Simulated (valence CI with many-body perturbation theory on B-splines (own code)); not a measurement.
# E1 line list for Og¹⁰³⁺

Method: relativistic CI+MBPT: five valence electrons over a frozen Dirac-Fock core [Ne], radial functions for each j: 11 s, 11 p, 10 d, 8 f, 5 g, 2 h, with the one-electron correlation potential Σ1 (screened to all orders), the two-electron term Σ2, the three-electron term Σ3, Breit, model QED; selected single and double excitations, second order for the rest, scaled by the run's own slope (own B-spline code, finite nucleus).

No measured spectrum was set against this ion. As an estimate, large intervals hold to a few tenths of a per cent, small ones and those within an open d or f shell to about a per cent. Among the levels kept, up to 4400 cm⁻¹ of a level comes from second order outside the variational space, and about a tenth of that is noise between levels of different J, which matters for small intervals. The start configuration was taken from a lighter ion of the sequence.

Lines 151 to 200 of 600 in falling wavelength, among levels below 9687.6 eV, chosen from the strongest by gf and those to the six lowest levels. Wavelengths and rates use the calculated energies. Electric multipoles are in the length gauge, E1 and E2 with the static RPA response of the core. Weak lines are less certain than strong ones. Lines between different terms over intervals too small for the method are left out, as are lines whose strength nearly cancels. The highest levels of a list are the least certain.

Levels are named by their leading jj configuration (3d3/2^4 stands for four electrons in 3d with j = 3/2), which in mixed levels can hold well under half, so a name can repeat and another be missing. Letters in brackets count levels of one name in rising energy.

```
λ vac (nm)                               Upper                               Lower   A (s⁻¹)  log gf  Branch %
     1.080  (3s 3p1/2^2 3d3/2 3d5/2) J=3/2 [b]  (3s 3p1/2^2 3p3/2 3d3/2) J=3/2 [b]  2.50e+12   -0.76      43.9
     1.080  (3s^2 3p1/2 3d3/2 3d5/2) J=3/2 [b]  (3s^2 3p1/2 3p3/2 3d3/2) J=1/2 [b]  3.68e+12   -0.59       0.6
     1.079  (3s^2 3p1/2 3d3/2 3d5/2) J=5/2 [a]  (3s^2 3p1/2 3p3/2 3d3/2) J=5/2 [a]  1.99e+12   -0.68       6.8
     1.079  (3s^2 3p1/2 3d3/2 3d5/2) J=3/2 [a]  (3s^2 3p1/2 3p3/2 3d3/2) J=3/2 [a]  2.91e+12   -0.69      24.9
     1.079  (3s 3p1/2^2 3p3/2 3d5/2) J=7/2 [a]          (3s 3p1/2^2 3p3/2^2) J=5/2  5.58e+12   -0.11      63.9
     1.079  (3s 3p1/2^2 3d3/2 3d5/2) J=5/2 [a]  (3s 3p1/2^2 3p3/2 3d3/2) J=5/2 [a]  5.05e+11   -1.28      10.1
     1.079  (3s 3p1/2 3p3/2^2 3d5/2) J=5/2 [d]            (3s 3p1/2 3p3/2^3) J=5/2  5.07e+12   -0.28       5.0
     1.078  (3s 3p1/2 3p3/2^2 3d5/2) J=5/2 [b]        (3s 3p1/2 3p3/2^3) J=3/2 [a]  4.54e+12   -0.32       3.7
     1.077  (3s 3p1/2^2 3p3/2 3d5/2) J=5/2 [b]          (3s 3p1/2^2 3p3/2^2) J=3/2  6.53e+12   -0.17      13.0
     1.076      (3s 3p1/2^2 3d3/2 3d5/2) J=9/2      (3s 3p1/2^2 3p3/2 3d3/2) J=7/2  4.85e+12   -0.07      94.2
     1.076          (3s^2 3p3/2^2 3d5/2) J=3/2                (3s^2 3p3/2^3) J=3/2  7.39e+12   -0.29      67.0
     1.076  (3s^2 3p1/2 3p3/2 3d5/2) J=7/2 [b]          (3s^2 3p1/2 3p3/2^2) J=5/2  8.10e+12    0.05      98.8
     1.075          (3s 3p1/2^2 3d5/2^2) J=5/2  (3s 3p1/2^2 3p3/2 3d5/2) J=7/2 [a]  9.67e+11   -1.00       9.3
     1.074  (3s 3p1/2^2 3d3/2 3d5/2) J=3/2 [a]  (3s 3p1/2^2 3p3/2 3d3/2) J=1/2 [a]  3.57e+12   -0.61      69.7
     1.073  (3s^2 3p1/2 3d3/2 3d5/2) J=5/2 [b]  (3s^2 3p1/2 3p3/2 3d3/2) J=5/2 [b]  6.35e+11   -1.18       0.1
     1.073      (3s^2 3p1/2 3d3/2 3d5/2) J=1/2  (3s^2 3p1/2 3p3/2 3d3/2) J=1/2 [a]  4.44e+12   -0.81      76.9
     1.073  (3s 3p1/2 3p3/2^2 3d5/2) J=5/2 [f]        (3s 3p1/2 3p3/2^3) J=3/2 [b]  8.29e+12   -0.07       2.5
     1.072          (3s 3p1/2^2 3d5/2^2) J=1/2  (3s 3p1/2^2 3p3/2 3d5/2) J=3/2 [b]  5.87e+12   -0.69      52.3
     1.071          (3s^2 3p1/2 3d5/2^2) J=1/2      (3s^2 3p1/2 3p3/2 3d5/2) J=1/2  3.46e+12   -0.92      29.0
     1.070  (3s 3p1/2 3p3/2^2 3d5/2) J=7/2 [e]            (3s 3p1/2 3p3/2^3) J=5/2  8.45e+12    0.06       5.0
     1.070  (3s^2 3p1/2 3d3/2 3d5/2) J=7/2 [b]  (3s^2 3p1/2 3p3/2 3d3/2) J=5/2 [b]  4.96e+12   -0.17       0.9
     1.070  (3s 3p1/2 3p3/2^2 3d5/2) J=3/2 [e]            (3s 3p1/2 3p3/2^3) J=1/2  7.20e+12   -0.31       2.5
     1.069  (3s 3p1/2^2 3p3/2 3d5/2) J=3/2 [a]          (3s 3p1/2^2 3p3/2^2) J=5/2  6.65e+11   -1.34       2.5
     1.069          (3s^2 3p1/2 3d5/2^2) J=1/2  (3s^2 3p1/2 3p3/2 3d5/2) J=3/2 [b]  7.74e+12   -0.58      64.9
     1.069  (3s^2 3p1/2 3p3/2 3d5/2) J=5/2 [b]          (3s^2 3p1/2 3p3/2^2) J=3/2  7.61e+12   -0.11      82.8
     1.069          (3s^2 3p1/2 3d5/2^2) J=3/2  (3s^2 3p1/2 3p3/2 3d5/2) J=5/2 [a]  1.22e+12   -1.08      11.1
     1.069      (3s^2 3p3/2^2 3d5/2) J=5/2 [b]                (3s^2 3p3/2^3) J=3/2  1.04e+13    0.03      83.5
     1.069          (3s 3p1/2^2 3d5/2^2) J=1/2      (3s 3p1/2^2 3p3/2 3d5/2) J=1/2  3.27e+12   -0.95      29.1
     1.069          (3s^2 3p1/2 3d5/2^2) J=9/2      (3s^2 3p1/2 3p3/2 3d5/2) J=9/2  2.57e+12   -0.36      27.3
     1.068  (3s 3p1/2^2 3d3/2 3d5/2) J=3/2 [a]  (3s 3p1/2^2 3p3/2 3d3/2) J=3/2 [a]  1.20e+12   -1.08      23.4
     1.068  (3s 3p1/2 3p3/2^2 3d5/2) J=3/2 [b]        (3s 3p1/2 3p3/2^3) J=3/2 [a]  2.51e+12   -0.77       2.0
     1.064          (3s^2 3p1/2 3d5/2^2) J=5/2  (3s^2 3p1/2 3p3/2 3d5/2) J=5/2 [a]  5.74e+12   -0.23      55.0
     1.064  (3s 3p1/2 3p3/2^2 3d5/2) J=5/2 [e]            (3s 3p1/2 3p3/2^3) J=5/2  2.03e+12   -0.69       1.1
     1.063          (3s 3p1/2^2 3d5/2^2) J=5/2  (3s 3p1/2^2 3p3/2 3d5/2) J=5/2 [a]  5.82e+12   -0.23      56.2
     1.063          (3s^2 3p1/2 3d5/2^2) J=3/2  (3s^2 3p1/2 3p3/2 3d5/2) J=3/2 [a]  6.24e+12   -0.37      56.8
     1.062          (3s 3p1/2^2 3d5/2^2) J=3/2  (3s 3p1/2^2 3p3/2 3d5/2) J=3/2 [a]  3.85e+12   -0.58      35.1
     1.059          (3s^2 3p1/2 3d5/2^2) J=7/2  (3s^2 3p1/2 3p3/2 3d5/2) J=7/2 [a]  2.73e+12   -0.44      26.2
     1.059  (3s^2 3p1/2 3p3/2 3d5/2) J=3/2 [b]          (3s^2 3p1/2 3p3/2^2) J=5/2  5.72e+11   -1.41      10.0
     1.059  (3s 3p1/2^2 3d3/2 3d5/2) J=7/2 [b]      (3s 3p1/2^2 3p3/2 3d3/2) J=7/2  5.61e+11   -1.12      10.2
     1.058  (3s 3p1/2 3p3/2^2 3d5/2) J=5/2 [c]        (3s 3p1/2 3p3/2^3) J=3/2 [a]  3.61e+12   -0.44       1.6
     1.057          (3s 3p1/2^2 3d5/2^2) J=9/2      (3s 3p1/2^2 3p3/2 3d5/2) J=9/2  2.54e+12   -0.37      27.1
     1.057  (3s 3p1/2^2 3p3/2 3d5/2) J=7/2 [b]          (3s 3p1/2^2 3p3/2^2) J=5/2  2.15e+12   -0.54       1.6
     1.055          (3s 3p1/2^2 3d3/2^2) J=3/2          (3s^2 3p1/2 3p3/2^2) J=5/2  1.23e+10   -3.08       3.4
     1.049  (3s 3p1/2^2 3d3/2 3d5/2) J=5/2 [b]  (3s 3p1/2^2 3p3/2 3d3/2) J=5/2 [a]  1.10e+12   -0.96      20.0
     1.045  (3s^2 3p1/2 3p3/2 3d5/2) J=3/2 [b]          (3s^2 3p1/2 3p3/2^2) J=3/2  7.40e+09   -3.31       0.1
     1.043      (3s^2 3p1/2 3p3/2 3d5/2) J=1/2          (3s^2 3p1/2 3p3/2^2) J=3/2  5.62e+11   -1.74       8.3
     1.024          (3s 3p1/2^2 3d3/2^2) J=5/2          (3s^2 3p1/2 3p3/2^2) J=3/2  2.81e+09   -3.58       0.4
    0.7014          (3s^2 3p1/2^2 4p3/2) J=3/2             (3s^2 3p1/2^2 4s) J=1/2  6.15e+13    0.26      40.9
    0.6895          (3s^2 3p1/2^2 4d3/2) J=3/2          (3s^2 3p1/2^2 4p1/2) J=1/2  6.05e+13    0.24      26.5
    0.4245          (3s^2 3p1/2 3p3/2^2) J=5/2          (3s^2 3p1/2^2 3d5/2) J=5/2  6.01e+09   -4.01       1.6
```

Question: How does gf follow from A for the line at 1.024 nm?

Answer: gf = 1.4992 × (2J+1)_upper × A / σ², with σ = 9766608 cm⁻¹ and 2J+1 = 6: gf = 0.000265.

The run behind this took 3 min of wall time on one thread of Arm Neoverse V1. The host was shared with other jobs, which can slow a run.
